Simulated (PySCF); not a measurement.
H₂AlFS₂, singlet, at a GFN2-xTB geometry (such geometries of metal compounds can be far from the true shape); PySCF with CASSCF(6,5)/6-31G.

This input is right and runs as meant.

Here is a job for PySCF.
```python
from pyscf import gto, scf, mcscf
import numpy

mol = gto.M(
    atom='''
Al    0.15832008   -0.34480653    0.06214588
F     0.94310388   -1.70851493    0.55684339
S     0.34907943    1.39436230    1.38627414
H     1.12143983    0.70435825    2.21585655
S    -0.99569200   -0.26043275   -1.79009719
H    -1.32173471    1.01188840   -1.57417485
''',
    basis='6-31g',
    verbose=4,
)

mf = scf.RHF(mol)
mf.kernel()
mc = mcscf.CASSCF(mf, 5, 6)
mc.fix_spin_(ss=0.0)
mc.kernel()
occ = numpy.linalg.eigvalsh(mc.fcisolver.make_rdm1(mc.ci, mc.ncas, mc.nelecas))[::-1]
ss = mc.fcisolver.spin_square(mc.ci, mc.ncas, mc.nelecas)[0]
print('natural occupations', occ.round(4), ' <S^2>', round(ss, 4))
```

It converges to -1137.59275 Eh.

Edit:
```diff
 mf.kernel()
-mc = mcscf.CASSCF(mf, 5, 6)
+mc = mcscf.CASSCF(mf, 5, 7)
 mc.fix_spin_(ss=0.0)
```

Problem. What does the program do after this edit?

Solution. The active electrons leave an odd number for the core. The run stops with an error: `AssertionError`.

Edit:
```diff
 mc.fix_spin_(ss=0.0)
+mc.max_cycle_macro = 1
 mc.kernel()
```

Problem. What happens when this is run?

Solution. max_cycle_macro is too small. The run doesn't converge: `1-step CASSCF not converged,   1 macro ( 21 JK   4 micro) steps`.
